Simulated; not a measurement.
## Ligand exchange: Y(CH3)2F + CH2O2 → Y(CH3)2(OH) + CHFO

Species: Y(CH3)2F, singlet; CH2O2 (formic acid) `O=CO`, singlet; Y(CH3)2(OH), singlet; CHFO (formyl fluoride) `O=CF`, singlet. The partners trade F for OH: Y–F and C–OH bonds give way to Y–OH and C–F.

Shapes, held fixed at every level: PBE0-D4/def2-TZVP. Flexible molecules stand in one conformer, not always the lowest. Programs: an electronic-structure code. Electronic energies: no zero-point or thermal term.

| level | kind | ΔE (kJ/mol) | less CCSD(T)/def2-TZVPP | core time (sum over the molecules) |
| --- | --- | --- | --- | --- |
| HF/def2-TZVPP | Hartree–Fock | +84.8 | +6.5 | – |
| SPW92/def2-TZVPP | LDA | +90.7 | +12.4 | 12 s |
| r2SCAN-D4/def2-TZVPP | meta-GGA | +89.9 | +11.6 | 40 s |
| B3LYP-D4/def2-TZVPP | global hybrid | +87.6 | +9.3 | 38 s |
| PBE0-D4/def2-TZVPP | global hybrid | +90.1 | +11.8 | 24 s |
| B2PLYP/def2-TZVPP | double hybrid | +84.6 | +6.3 | 44 s |
| CCSD(T)/def2-TZVPP | coupled cluster or CI | +78.3 | 0.0 | 17 min |

The highest level, CCSD(T)/def2-TZVPP, gives ΔE = +78.3 kJ/mol; the levels span +78.3 to +90.7. The column of differences is taken from that level and isn't an error. No measured value is set beside it here. For atoms past krypton def2 sets carry core potentials with scalar relativity. Correlated rows may include outer-core shells of Y, which these sets cover unevenly. Core time is wall time times threads, on shared x86 and Arm servers, and rough.

Timing: 26 timed runs behind this (inputs of 4 to 11 atoms) needed 0.3 s to 2.8 min of wall time each (median 2.6 s), on 2 to 4 threads of various AMD EPYC, Arm Neoverse and Intel Xeon processors. Among them: PBE0-D4/def2-TZVPP single point (4 runs), 0.4 to 2.7 s each; CCSD(T)/def2-TZVPP single point (4 runs), 1.4 s to 2.8 min each. Each time covers all that its run computed. The hosts were shared, and the program was a development build.
